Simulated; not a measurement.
Species: Lr3.5+. Configuration: [Xe] 4f13.5 5d10 5f14 6s2 6p6 (fractional occupations, a model configuration). Method: scalar-relativistic Kohn-Sham, r2SCAN, spin-unpolarised, spherical densities, finite nucleus; meta-GGA in the generalised Kohn-Sham scheme; Fermi nuclear charge, rms radius 5.95 fm (estimated from 0.836 A^(1/3) + 0.57 fm); computed with a radial shooting solver on a logarithmic mesh with Libxc functionals.

Normalised radial functions P(r) = r R(r), r in bohr:

r,5d
0.0007514,0.0000
0.00101,0.0001
0.001347,0.0001
0.001797,0.0002
0.002416,0.0005
0.003223,0.0011
0.004298,0.0023
0.005779,0.0049
0.007708,0.0101
0.01028,0.0205
0.01382,0.0417
0.01843,0.0803
0.02459,0.1473
0.03306,0.2561
0.04409,0.3977
0.0588,0.5363
0.07906,0.5759
0.1054,0.3806
0.1406,-0.0952
0.1891,-0.6526
0.2522,-0.7802
0.3364,-0.1831
0.4486,0.8022
0.6032,1.3964
0.8045,1.1981
1.073,0.6415
1.443,0.2130
1.924,0.0443
2.566,0.0049
3.45,0.0002
4.602,0.0000

5d: eigenvalue -198.25 eV, 2 radial nodes at r = 0.134, 0.356 bohr, <r> = 0.698 bohr, 90 % of the charge inside 1.01 bohr.

Time and hardware: the run behind this took 0.16 s of wall time on one thread (processor not recorded).
